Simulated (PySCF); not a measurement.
This PySCF input asks for the NMR shieldings of `O=CO[C@@H]1C[C@@]12C[C@@H]2S[SiH3]`, C$_{6}$H$_{10}$O$_{2}$SSi; the geometry comes from GFN2-xTB.

```python
import basis_set_exchange as bse
import numpy as np
from pyscf import gto, dft
from pyscf.prop import nmr

atoms = """
O     2.576742   -1.096361   -0.294959
C     2.054703   -1.397504    0.736099
O     1.310470   -0.623239    1.508357
C     1.119777    0.716302    1.079009
C    -0.248548    1.308211    1.309787
C     0.214042    0.984926   -0.060494
C     0.255032    1.637337   -1.389127
C    -0.288487    0.238167   -1.232586
S    -2.059954   -0.043361   -1.412595
Si   -2.186301   -1.921142   -0.386850
H     2.126622   -2.394307    1.205047
H     2.009258    1.322257    1.215254
H    -0.308560    2.343084    1.612441
H    -0.993493    0.670812    1.762984
H     1.205109    1.754178   -1.889374
H    -0.453786    2.430443   -1.577296
H     0.301758   -0.581586   -1.620608
H    -1.275938   -2.847832   -1.050919
H    -3.584688   -2.281223   -0.518199
H    -1.778906   -1.727266    1.000993
"""
names = dict.fromkeys(["O", "C", "S", "Si", "H"], "pcSseg-1")
basis = {el: gto.basis.parse(bse.get_basis(n, elements=[el], fmt="nwchem")) for el, n in names.items()}
mol = gto.M(atom=atoms, basis=basis, charge=0, verbose=0)
mf = dft.RKS(mol, xc="PBE0")
mf.grids.level = 2
mf.grids.alignment = dft.numint.BLKSIZE   # the property module wants whole blocks of grid points
mf.conv_tol = 1e-9
mf.kernel()

calc = nmr.RKS(mf)   # GIAO
C = mf.mo_coeff
Co = C[:, mf.mo_occ > 0]
resp = mf.gen_response(singlet=True, hermi=2)
def vind(x):   # induced exchange potential for any number of trial vectors
    d = np.einsum("pi,xij,qj->xpq", C, 2 * x.reshape(-1, C.shape[1], Co.shape[1]), Co, optimize=True)
    return np.einsum("xpq,pi,qj->xij", resp(d - d.transpose(0, 2, 1)), C, Co, optimize=True).ravel()
mo1, _ = nmr.rhf.solve_mo1(calc, with_cphf=vind)
sigma = calc.kernel(mo1)
for i, s in enumerate(sigma):   # ppm
    print("%2d %-2s %9.2f" % (i, mol.atom_pure_symbol(i), np.trace(s) / 3))
```

Question: Give the expected output.

Answer: 
```
 0 O    -114.26
 1 C      19.92
 2 O     106.72
 3 C     127.08
 4 C     172.92
 5 C     158.83
 6 C     168.21
 7 C     160.90
 8 S     656.77
 9 Si    404.99
10 H      23.68
11 H      27.60
12 H      30.58
13 H      30.14
14 H      29.98
15 H      30.70
16 H      29.32
17 H      27.25
18 H      27.25
19 H      27.22
```

These numbers come from an equivalent density-fitted implementation of the same equations, which agrees with the script to about 0.01 ppm for H and up to a few tenths of a ppm for heavy atoms, so last digits may differ.

Question: Turn these shieldings into chemical shifts. Shifts are taken against calculated references (same method and geometry level): H2O for 17O (σ = 336.08 ppm); TMS for 13C (σ = 186.93 ppm), 29Si (σ = 349.16 ppm), 1H (σ = 31.72 ppm); 33S (σ = 503.73 ppm) vs CS2.

Answer: Averaging equivalent atoms: O 0: 450.3; O 2: 229.4; C 1: 167.0; C 3: 59.8; C 5: 28.1; C 7: 26.0; C 6: 18.7; C 4: 14.0; S 8: -153; Si 9: -55.8; H 10: 8.04; H 17/18/19: 4.48; H 11: 4.11; H 16: 2.40; H 14: 1.74; H 13: 1.58; H 12: 1.14; H 15: 1.02 ppm. Unscaled 17O shifts of doubly bonded oxygen tend to come out too high, by tens of ppm or more. Experimental scales use liquid or dissolved standards, which lie at an offset from isolated H2O (liquid H2O: subtract about 36 ppm).

Size and cost of the density-fitted run: 234 basis functions, 95 s wall time on 1 thread of an Arm Neoverse V1, shared host; peak memory 0.98 GiB.
